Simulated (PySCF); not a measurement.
Several orderings of computed values.

Each SMILES stands for a single optimised conformer of the isolated species, non-relativistic unless stated. Electronic properties by PySCF.

The conformers computed, where there is a choice (atom-mapped SMILES and torsion angles):
- `[CH3:1][S:2][c:3]1[cH:4][cH:5][c:6]([C:7](=[O:8])[Cl:9])[cH:10][c:11]1[F:12]`: C1–S2–C3–C4 -179°, C5–C6–C7–O8 179°
- `[CH3:1][CH2:2][C@:3]([CH2:4][F:5])([O:6][CH3:7])[C:8](=[O:9])[Cl:10]`: C1–C2–C3–C4 -64°, C2–C3–C4–F5 -39°, C2–C3–O6–C7 57°, C2–C3–C8–O9 -105°
- `[CH3:1][Si@@H:2]([OH:3])[O:4][CH2:5][S@@:6]([CH3:7])=[O:8]`: C1–Si2–O4–C5 179°, Si2–O4–C5–S6 75°, O4–C5–S6–C7 178°, H–O3–Si2–C1 153°
- `[CH:1]#[C:2][SiH2:3][Si@H:4]1[CH2:5][C@H:6]([O:7][SiH3:8])[CH2:9]1`: C2–Si3–Si4–C5 -50°, C5–C6–O7–Si8 -179°
- `[CH3:1][Si:2]([CH3:3])([CH3:4])[CH:5]([F:6])[F:7]`: C1–Si2–C5–F6 59°
- `[H]/[N:4]=[C:3](\[CH:2]=[CH2:1])[CH2:5][CH2:6][S:7][SiH3:8]`: C1–C2–C3–N4 -2°, C2–C3–C5–C6 -78°, C3–C5–C6–S7 174°, C5–C6–S7–Si8 70°
- `[CH3:1][Si:2]([CH3:3])([CH3:4])[CH2:5][PH-:6]`: C1–Si2–C5–P6 65°, H–P6–C5–Si2 -68°

The conformers of `O=C1[SiH2][SiH2][SiH2][C@@H]1C1CC1` and `N[Si@@H](O)C1CCCC1` aren't listed.

Question: Rank by HOMO–LUMO gap, lowest first (PBE0/pcSseg-1 at GFN2-xTB geometries).
A. `CC[C@](CF)(OC)C(=O)Cl`
B. `O=C1[SiH2][SiH2][SiH2][C@@H]1C1CC1`
C. `C[Si@@H](O)OC[S@@](C)=O`
D. `C#C[SiH2][Si@H]1C[C@H](O[SiH3])C1`
E. `CSc1ccc(cc1F)C(=O)Cl`
F. `N[Si@@H](O)C1CCCC1`
G. `FC([Si](C)(C)C)F`

Answer: E (4.49 eV), B (5.13 eV), A (6.57 eV), D (7.25 eV), C (7.40 eV), F (8.29 eV), G (9.04 eV).

Question: Rank by HOMO energy, highest first (PBE0/pcSseg-1 at GFN2-xTB geometries).
A. `N[Si@@H](O)C1CCCC1`
B. `CC[C@](CF)(OC)C(=O)Cl`
C. `[SiH3]SCC/C(C=C)=N/[H]`
D. `C[Si@@H](O)OC[S@@](C)=O`

Answer: C (-6.81 eV), D (-7.20 eV), A (-7.32 eV), B (-7.86 eV).

Question: Rank by dipole moment, highest first (PBE0/pcSseg-1 at GFN2-xTB geometries).
A. `c1(cc(ccc1SC)C(=O)Cl)F`
B. `C#C[SiH2][Si@H]1C[C@H](O[SiH3])C1`
C. `C[Si@@H](O)OC[S@@](C)=O`
D. `[H]/N=C(\C=C)CCS[SiH3]`
E. `C[Si](C)(C)C(F)F`
F. `CC[C@](CF)(OC)C(=O)Cl`

Answer: C (4.80 D), A (4.33 D), E (2.59 D), F (2.42 D), D (2.08 D), B (0.75 D).

Question: Rank by smallest rotational constant, highest first (GFN2-xTB).
A. `N(=C(/C=C)CCS[SiH3])/[H]`
B. `C#C[SiH2][Si@H]1C[C@H](O[SiH3])C1`
C. `C[Si@@H](O)OC[S@@](C)=O`
D. `CSc1ccc(C(=O)Cl)cc1F`
E. `[PH-]C[Si](C)(C)C`
F. `CC[C@](CF)(OC)C(=O)Cl`
G. `C[Si](C)(C)C(F)F`

Answer: G (1.379 GHz), E (1.260 GHz), F (0.773 GHz), C (0.707 GHz), A (0.510 GHz), B (0.418 GHz), D (0.290 GHz).

Time and hardware: 9 timed runs behind this (PBE0/pcSseg-1 NMR shielding; inputs of 17 to 21 atoms) needed 25 s to 2.7 min of wall time each (median 52 s), on one thread of various Arm Neoverse and Intel Xeon processors (where recorded). Some hosts were shared, so the times are rough.
